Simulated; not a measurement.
Relaxation of cis-Hf(py)2Cl4 (C₁₀H₁₀Cl₄HfN₂) with RKS r2SCAN-D4/def2-SVP.

```sh
$ dft run in.yaml --threads 2 --pin off --events-out ev --progress --plain --max-ram 22528MiB --backend cuda --devices 0, --max-vram 18GiB
```

```yaml
crystal:
  periodic: [false, false, false]
  atoms:
    - {symbol: C, position_ang: [-0.853840, 0.922000, 1.720300]}
    - {symbol: C, position_ang: [-1.311830, 1.124850, 3.010980]}
    - {symbol: C, position_ang: [-2.169750, 0.190020, 3.570870]}
    - {symbol: C, position_ang: [-2.516520, -0.923870, 2.821690]}
    - {symbol: C, position_ang: [-2.014260, -1.050170, 1.536970]}
    - {symbol: C, position_ang: [1.801090, -0.799400, -0.718660]}
    - {symbol: C, position_ang: [3.123760, -0.934810, -1.103920]}
    - {symbol: C, position_ang: [3.628440, -0.081550, -2.074120]}
    - {symbol: C, position_ang: [2.791830, 0.888370, -2.604200]}
    - {symbol: C, position_ang: [1.481090, 0.957620, -2.160840]}
    - {symbol: Cl, position_ang: [-1.163590, -0.042510, -3.602070]}
    - {symbol: Cl, position_ang: [-3.573040, -0.311140, -1.086560]}
    - {symbol: Cl, position_ang: [-1.357910, 2.273840, -1.101040]}
    - {symbol: Cl, position_ang: [-0.871250, -2.435460, -1.226860]}
    - {symbol: Hf, position_ang: [-1.273320, -0.092860, -1.286960]}
    - {symbol: N, position_ang: [-1.201020, -0.141040, 0.989700]}
    - {symbol: N, position_ang: [0.989610, 0.125090, -1.238430]}
    - {symbol: H, position_ang: [-0.197570, 1.637730, 1.238800]}
    - {symbol: H, position_ang: [-1.011240, 2.004660, 3.557280]}
    - {symbol: H, position_ang: [-2.559380, 0.327770, 4.568540]}
    - {symbol: H, position_ang: [-3.175650, -1.679510, 3.217530]}
    - {symbol: H, position_ang: [-2.253080, -1.910920, 0.919350]}
    - {symbol: H, position_ang: [1.361490, -1.458850, 0.020760]}
    - {symbol: H, position_ang: [3.738790, -1.701050, -0.660110]}
    - {symbol: H, position_ang: [4.650870, -0.171420, -2.408750]}
    - {symbol: H, position_ang: [3.141220, 1.575850, -3.357430]}
    - {symbol: H, position_ang: [0.795070, 1.706730, -2.542820]}
basis:
  gaussian: {orbitals: def2-SVP}
hamiltonian: {xc: r2scan, dispersion: d4}
scf: {lower_state_search: "off"}
output: {orbitals: {seedname: orbitals}}
relax: {f_tol: 0.03, max_steps: 70}
```

It took 43 s on 2 threads of AMD EPYC 7R13 on a shared host and a share (18 GiB) of an NVIDIA H100 80GB HBM3, peak host memory 1.1 GiB.

Positions (Å) and forces (eV/Å) at steps 1, 2, 3, 4, 5, 6, 7, 8, 9, 10 of 11:

```xyz
27
step=1 energy=-64884.6747 eV
C    -0.854    0.922    1.720    0.307    0.254    0.180
C    -1.312    1.125    3.011    0.051   -0.030    0.003
C    -2.170    0.190    3.571    0.021   -0.004   -0.096
C    -2.517   -0.924    2.822    0.044    0.012   -0.016
C    -2.014   -1.050    1.537   -0.093   -0.492    0.316
C     1.801   -0.799   -0.719    0.185   -0.199    0.330
C     3.124   -0.935   -1.104   -0.007    0.044    0.046
C     3.628   -0.082   -2.074   -0.104    0.000    0.026
C     2.792    0.888   -2.604   -0.020   -0.012    0.040
C     1.481    0.958   -2.161    0.265    0.475   -0.179
Cl   -1.164   -0.043   -3.602    0.106    0.021   -1.488
Cl   -3.573   -0.311   -1.087   -1.487   -0.126    0.148
Cl   -1.358    2.274   -1.101    0.149    1.117    0.213
Cl   -0.871   -2.435   -1.227    0.308   -1.065    0.221
Hf   -1.273   -0.093   -1.287   -0.711   -0.073   -0.725
N    -1.201   -0.141    0.990    0.092    0.002    0.500
N     0.990    0.125   -1.238    0.515    0.033    0.083
H    -0.198    1.638    1.239    0.165    0.254   -0.133
H    -1.011    2.005    3.557    0.176    0.424    0.227
H    -2.559    0.328    4.569   -0.181    0.061    0.473
H    -3.176   -1.680    3.218   -0.313   -0.391    0.148
H    -2.253   -1.911    0.919   -0.096   -0.188   -0.114
H     1.361   -1.459    0.021   -0.123   -0.239    0.201
H     3.739   -1.701   -0.660    0.263   -0.378    0.244
H     4.651   -0.171   -2.409    0.495   -0.042   -0.161
H     3.141    1.576   -3.357    0.125    0.356   -0.363
H     0.795    1.707   -2.543   -0.133    0.185   -0.124
27
step=2 energy=-64885.1285 eV
C    -0.837    0.918    1.742    0.020    0.111   -0.114
C    -1.296    1.125    3.036    0.016   -0.060    0.080
C    -2.168    0.192    3.596    0.059   -0.024    0.020
C    -2.512   -0.936    2.855    0.049   -0.012    0.134
C    -1.998   -1.076    1.574   -0.155    0.000   -0.065
C     1.820   -0.792   -0.705   -0.109   -0.111    0.039
C     3.147   -0.931   -1.089    0.070    0.067    0.000
C     3.654   -0.081   -2.071    0.009    0.024    0.053
C     2.823    0.903   -2.603    0.124    0.032    0.045
C     1.514    0.986   -2.152   -0.042   -0.020   -0.141
Cl   -1.183   -0.046   -3.800   -0.026   -0.011    0.326
Cl   -3.768   -0.325   -1.105    0.328    0.032   -0.049
Cl   -1.335    2.354   -1.089    0.010   -0.487   -0.070
Cl   -0.853   -2.513   -1.197   -0.115    0.479   -0.019
Hf   -1.390   -0.103   -1.405   -0.155   -0.015   -0.166
N    -1.207   -0.146    1.010   -0.053   -0.054   -0.275
N     1.009    0.131   -1.246   -0.288    0.017   -0.059
H    -0.200    1.649    1.243    0.047    0.047   -0.044
H    -0.998    2.019    3.578    0.079    0.119    0.092
H    -2.567    0.338    4.599   -0.080    0.042    0.155
H    -3.187   -1.693    3.248   -0.081   -0.131    0.079
H    -2.264   -1.925    0.943    0.019   -0.092    0.006
H     1.366   -1.470    0.019   -0.047   -0.043    0.049
H     3.759   -1.713   -0.645    0.098   -0.099    0.099
H     4.682   -0.180   -2.414    0.165   -0.036   -0.066
H     3.171    1.590   -3.370    0.071    0.123   -0.101
H     0.819    1.724   -2.554   -0.015    0.101   -0.005
27
step=3 energy=-64885.2222 eV
C    -0.900    0.914    1.707   -0.049    0.001    0.113
C    -1.266    1.107    3.040   -0.009   -0.038   -0.070
C    -2.110    0.176    3.650    0.078    0.019    0.012
C    -2.498   -0.952    2.926    0.020    0.015   -0.102
C    -2.079   -1.077    1.602    0.003   -0.013    0.079
C     1.782   -0.797   -0.768    0.106   -0.003   -0.036
C     3.141   -0.911   -1.063   -0.057    0.029   -0.021
C     3.697   -0.056   -2.018    0.009   -0.011    0.080
C     2.890    0.927   -2.590   -0.086   -0.018    0.021
C     1.545    0.985   -2.227    0.066    0.021    0.002
Cl   -1.217   -0.056   -3.821   -0.023   -0.011    0.077
Cl   -3.784   -0.323   -1.156    0.070    0.013   -0.042
Cl   -1.331    2.316   -1.136    0.029   -0.097   -0.035
Cl   -0.897   -2.483   -1.199   -0.051    0.101    0.032
Hf   -1.420   -0.107   -1.441   -0.172   -0.016   -0.169
N    -1.326   -0.142    0.987    0.048    0.021    0.045
N     0.989    0.116   -1.360    0.034   -0.013    0.043
H    -0.285    1.645    1.175   -0.023    0.004    0.015
H    -0.917    1.993    3.575    0.020   -0.001   -0.017
H    -2.458    0.326    4.676    0.039   -0.013    0.009
H    -3.140   -1.719    3.364    0.018   -0.009   -0.010
H    -2.356   -1.944    0.997   -0.043    0.023   -0.029
H     1.293   -1.479   -0.067    0.017   -0.001   -0.023
H     3.740   -1.681   -0.573   -0.015   -0.001    0.018
H     4.747   -0.153   -2.309    0.007    0.015    0.033
H     3.282    1.632   -3.327   -0.009    0.010    0.014
H     0.877    1.743   -2.645   -0.026   -0.027   -0.037
27
step=4 energy=-64885.2603 eV
C    -0.902    0.933    1.663   -0.098   -0.024    0.164
C    -1.187    1.092    3.025    0.029   -0.045   -0.173
C    -1.994    0.145    3.663    0.028   -0.014   -0.020
C    -2.437   -0.958    2.928    0.067    0.018   -0.172
C    -2.096   -1.050    1.574   -0.100    0.057    0.169
C     1.738   -0.819   -0.768    0.149    0.025   -0.091
C     3.118   -0.891   -0.989   -0.157    0.032    0.010
C     3.702   -0.014   -1.909   -0.020    0.008    0.031
C     2.892    0.940   -2.530   -0.165   -0.019    0.057
C     1.523    0.956   -2.241    0.155   -0.056   -0.072
Cl   -1.287   -0.075   -3.874    0.036   -0.031   -0.043
Cl   -3.838   -0.319   -1.249   -0.040    0.027    0.024
Cl   -1.334    2.293   -1.222   -0.002    0.107    0.022
Cl   -0.990   -2.471   -1.193    0.032   -0.105   -0.005
Hf   -1.480   -0.113   -1.503   -0.063   -0.006   -0.045
N    -1.371   -0.104    0.938    0.011    0.011    0.220
N     0.946    0.070   -1.401    0.215    0.018    0.019
H    -0.317    1.678    1.115   -0.029   -0.019    0.029
H    -0.801    1.963    3.564   -0.009   -0.058   -0.076
H    -2.277    0.268    4.718    0.080   -0.041   -0.147
H    -3.057   -1.735    3.385    0.049    0.043   -0.061
H    -2.429   -1.893    0.958    0.012    0.069    0.070
H     1.233   -1.520   -0.096    0.030    0.020   -0.032
H     3.716   -1.643   -0.465   -0.075    0.046   -0.019
H     4.774   -0.077   -2.140   -0.144    0.034    0.065
H     3.303    1.658   -3.246   -0.056   -0.041    0.055
H     0.850    1.684   -2.708    0.065   -0.058    0.022
27
step=5 energy=-64885.2889 eV
C    -0.907    0.936    1.619   -0.053   -0.044    0.132
C    -1.111    1.071    2.997    0.009   -0.034   -0.138
C    -1.885    0.118    3.665   -0.019   -0.035   -0.026
C    -2.395   -0.957    2.929    0.045    0.048   -0.126
C    -2.138   -1.024    1.556    0.009   -0.007    0.143
C     1.695   -0.828   -0.770    0.111    0.043   -0.051
C     3.085   -0.866   -0.921   -0.122    0.022    0.001
C     3.696    0.025   -1.808   -0.025    0.019   -0.017
C     2.890    0.946   -2.485   -0.119   -0.041    0.043
C     1.508    0.927   -2.270    0.129    0.014    0.011
Cl   -1.292   -0.113   -3.915   -0.010    0.009   -0.025
Cl   -3.879   -0.291   -1.272   -0.023   -0.007   -0.017
Cl   -1.365    2.290   -1.256    0.032    0.045   -0.048
Cl   -1.022   -2.478   -1.234   -0.045   -0.033    0.052
Hf   -1.521   -0.118   -1.547    0.004   -0.010    0.013
N    -1.422   -0.085    0.902    0.039    0.031    0.162
N     0.914    0.043   -1.441    0.154   -0.002    0.040
H    -0.344    1.684    1.053   -0.018   -0.023    0.030
H    -0.686    1.928    3.528   -0.001   -0.055   -0.069
H    -2.093    0.214    4.741    0.064   -0.042   -0.206
H    -3.001   -1.735    3.403    0.027    0.023   -0.040
H    -2.515   -1.851    0.943    0.000    0.074    0.074
H     1.175   -1.536   -0.119    0.029    0.020   -0.020
H     3.672   -1.603   -0.364   -0.065    0.042   -0.010
H     4.782   -0.002   -1.974   -0.188    0.028    0.049
H     3.317    1.670   -3.185   -0.038   -0.023    0.031
H     0.842    1.635   -2.774    0.074   -0.061    0.013
27
step=6 energy=-64885.3163 eV
C    -0.870    0.911    1.556   -0.032   -0.040    0.099
C    -1.004    1.035    2.942    0.017   -0.014   -0.101
C    -1.760    0.087    3.636   -0.047   -0.098   -0.024
C    -2.337   -0.962    2.910    0.075    0.094   -0.054
C    -2.147   -1.018    1.527   -0.032   -0.024    0.140
C     1.630   -0.808   -0.736    0.081    0.036   -0.026
C     3.025   -0.827   -0.823   -0.084    0.010    0.009
C     3.661    0.065   -1.690   -0.024    0.068   -0.045
C     2.870    0.955   -2.425   -0.051   -0.067    0.071
C     1.482    0.917   -2.272    0.119    0.032   -0.026
Cl   -1.323   -0.127   -3.960    0.010   -0.038    0.000
Cl   -3.926   -0.281   -1.320   -0.002    0.031    0.003
Cl   -1.368    2.294   -1.351   -0.037   -0.012    0.037
Cl   -1.115   -2.488   -1.221    0.030    0.009   -0.047
Hf   -1.565   -0.122   -1.591    0.018   -0.002    0.022
N    -1.433   -0.093    0.854    0.017    0.145    0.084
N     0.867    0.045   -1.448    0.075   -0.113    0.029
H    -0.321    1.656    0.972    0.005   -0.007    0.006
H    -0.536    1.877    3.461   -0.001   -0.049   -0.062
H    -1.900    0.166    4.725    0.025   -0.034   -0.244
H    -2.940   -1.730    3.400    0.001   -0.011   -0.007
H    -2.578   -1.825    0.922    0.026    0.074    0.088
H     1.093   -1.517   -0.101    0.005    0.006    0.004
H     3.597   -1.546   -0.230   -0.053    0.032   -0.004
H     4.756    0.063   -1.795   -0.211    0.012    0.014
H     3.314    1.671   -3.120   -0.009    0.009    0.000
H     0.827    1.600   -2.824    0.079   -0.050    0.033
27
step=7 energy=-64885.3409 eV
C    -0.824    0.907    1.492   -0.035   -0.041    0.045
C    -0.885    1.002    2.885    0.021    0.010   -0.087
C    -1.630    0.058    3.594   -0.062   -0.119   -0.033
C    -2.271   -0.959    2.876    0.066    0.091    0.012
C    -2.150   -0.991    1.486   -0.067   -0.004    0.071
C     1.566   -0.806   -0.694    0.039    0.027   -0.030
C     2.962   -0.790   -0.716   -0.073   -0.011    0.014
C     3.613    0.104   -1.568   -0.031    0.084   -0.056
C     2.836    0.962   -2.354    0.006   -0.062    0.061
C     1.445    0.892   -2.263    0.062   -0.001   -0.058
Cl   -1.352   -0.171   -4.002    0.021    0.015    0.009
Cl   -3.970   -0.258   -1.363    0.006   -0.012    0.018
Cl   -1.421    2.287   -1.385    0.007   -0.032   -0.027
Cl   -1.153   -2.499   -1.272   -0.022    0.040    0.012
Hf   -1.608   -0.131   -1.634    0.003    0.001   -0.001
N    -1.448   -0.068    0.800    0.079    0.047    0.085
N     0.816    0.015   -1.455    0.065   -0.018    0.073
H    -0.286    1.649    0.897    0.010   -0.001   -0.013
H    -0.367    1.819    3.396   -0.016   -0.051   -0.060
H    -1.713    0.116    4.688    0.005   -0.029   -0.166
H    -2.868   -1.722    3.379   -0.009   -0.019    0.014
H    -2.636   -1.770    0.887    0.049    0.062    0.088
H     1.017   -1.518   -0.072   -0.012   -0.003    0.009
H     3.523   -1.483   -0.083   -0.049    0.029   -0.013
H     4.710    0.129   -1.621   -0.142    0.011   -0.001
H     3.293    1.678   -3.039    0.009    0.020   -0.010
H     0.800    1.546   -2.859    0.072   -0.033    0.045
27
step=8 energy=-64885.3562 eV
C    -0.774    0.869    1.421   -0.052   -0.050    0.054
C    -0.774    0.960    2.815    0.035    0.019   -0.072
C    -1.516    0.033    3.550   -0.080   -0.087   -0.049
C    -2.223   -0.957    2.858    0.059    0.085    0.012
C    -2.164   -0.984    1.465    0.021   -0.043    0.021
C     1.494   -0.778   -0.654    0.062    0.029   -0.035
C     2.890   -0.747   -0.618   -0.071   -0.014    0.026
C     3.565    0.140   -1.459   -0.040    0.051   -0.070
C     2.814    0.970   -2.297    0.002   -0.057    0.053
C     1.422    0.884   -2.264    0.031    0.043    0.009
Cl   -1.358   -0.182   -4.034    0.008    0.005   -0.003
Cl   -4.003   -0.256   -1.381   -0.006   -0.009    0.009
Cl   -1.451    2.284   -1.438   -0.006   -0.013    0.001
Cl   -1.197   -2.500   -1.294   -0.011    0.005   -0.006
Hf   -1.643   -0.134   -1.670   -0.021   -0.009   -0.024
N    -1.455   -0.085    0.753    0.052    0.115    0.122
N     0.769    0.022   -1.460    0.106   -0.060    0.055
H    -0.236    1.595    0.806    0.001   -0.009   -0.004
H    -0.208    1.757    3.308   -0.044   -0.074   -0.069
H    -1.549    0.087    4.645    0.002   -0.029   -0.101
H    -2.819   -1.706    3.384   -0.004    0.004    0.009
H    -2.692   -1.750    0.885    0.038    0.089    0.071
H     0.927   -1.483   -0.039   -0.001    0.006   -0.001
H     3.431   -1.421    0.053   -0.057    0.041   -0.037
H     4.661    0.178   -1.466   -0.091    0.016    0.001
H     3.292    1.680   -2.975    0.006    0.001   -0.005
H     0.795    1.525   -2.894    0.060   -0.056    0.035
27
step=9 energy=-64885.3609 eV
C    -0.732    0.858    1.371   -0.054   -0.064    0.039
C    -0.677    0.925    2.764    0.010    0.032   -0.088
C    -1.419    0.009    3.512   -0.056   -0.106   -0.044
C    -2.180   -0.950    2.833    0.063    0.076    0.010
C    -2.169   -0.960    1.438   -0.035    0.021    0.029
C     1.445   -0.768   -0.617    0.050    0.036   -0.043
C     2.837   -0.712   -0.536   -0.074   -0.027    0.011
C     3.526    0.172   -1.368   -0.033    0.065   -0.041
C     2.790    0.977   -2.245   -0.009   -0.042    0.053
C     1.399    0.872   -2.253    0.031   -0.019   -0.025
Cl   -1.370   -0.194   -4.068    0.004    0.001    0.014
Cl   -4.037   -0.274   -1.399    0.009    0.003   -0.004
Cl   -1.486    2.270   -1.480   -0.008    0.000   -0.001
Cl   -1.248   -2.515   -1.323    0.022    0.027    0.014
Hf   -1.678   -0.148   -1.706    0.009    0.021    0.006
N    -1.462   -0.068    0.715    0.064    0.043    0.127
N     0.734    0.012   -1.457    0.091   -0.047    0.030
H    -0.194    1.576    0.746   -0.019   -0.012   -0.002
H    -0.068    1.698    3.248   -0.061   -0.085   -0.071
H    -1.405    0.042    4.608   -0.017   -0.016   -0.079
H    -2.781   -1.689    3.370    0.016    0.017   -0.001
H    -2.745   -1.698    0.867    0.068    0.074    0.076
H     0.867   -1.471   -0.010    0.004    0.002   -0.013
H     3.366   -1.367    0.164   -0.055    0.046   -0.047
H     4.619    0.232   -1.336   -0.070    0.002   -0.014
H     3.280    1.682   -2.920   -0.004   -0.009    0.012
H     0.785    1.489   -2.918    0.052   -0.036    0.053
27
step=10 energy=-64885.3635 eV
C    -0.738    0.854    1.362   -0.015   -0.026    0.002
C    -0.666    0.918    2.753    0.008    0.013   -0.007
C    -1.401    0.003    3.508   -0.008   -0.018    0.004
C    -2.176   -0.948    2.839    0.007    0.007    0.013
C    -2.183   -0.955    1.446   -0.011    0.006   -0.037
C     1.442   -0.781   -0.630    0.009    0.013   -0.003
C     2.830   -0.709   -0.527   -0.011   -0.013   -0.004
C     3.520    0.185   -1.349    0.004    0.015   -0.004
C     2.790    0.979   -2.236    0.008   -0.004   -0.003
C     1.403    0.858   -2.265   -0.011   -0.009   -0.005
Cl   -1.368   -0.182   -4.068   -0.011   -0.009   -0.004
Cl   -4.038   -0.271   -1.401    0.000   -0.003   -0.013
Cl   -1.490    2.279   -1.485    0.023   -0.018    0.011
Cl   -1.239   -2.502   -1.313   -0.019   -0.018   -0.002
Hf   -1.679   -0.140   -1.706   -0.014   -0.017   -0.010
N    -1.478   -0.068    0.715    0.049    0.041    0.057
N     0.736   -0.009   -1.478    0.034    0.041    0.047
H    -0.207    1.572    0.731   -0.007   -0.007    0.003
H    -0.048    1.686    3.228   -0.029   -0.037   -0.033
H    -1.373    0.033    4.602   -0.009   -0.010   -0.040
H    -2.774   -1.684    3.382    0.012    0.012   -0.002
H    -2.767   -1.689    0.881    0.032    0.036    0.032
H     0.864   -1.491   -0.031    0.003    0.006   -0.008
H     3.356   -1.356    0.180   -0.026    0.018   -0.021
H     4.612    0.258   -1.300   -0.039    0.003   -0.007
H     3.282    1.690   -2.904   -0.005   -0.006    0.011
H     0.791    1.469   -2.935    0.025   -0.016    0.022
```

In the def2 sets Hf takes a core potential; there is no spin–orbit coupling. The restricted singlet is unstable towards broken spin symmetry in Hartree–Fock (as tested in another run); at r2SCAN-D4/def2-SVP this wasn't settled.
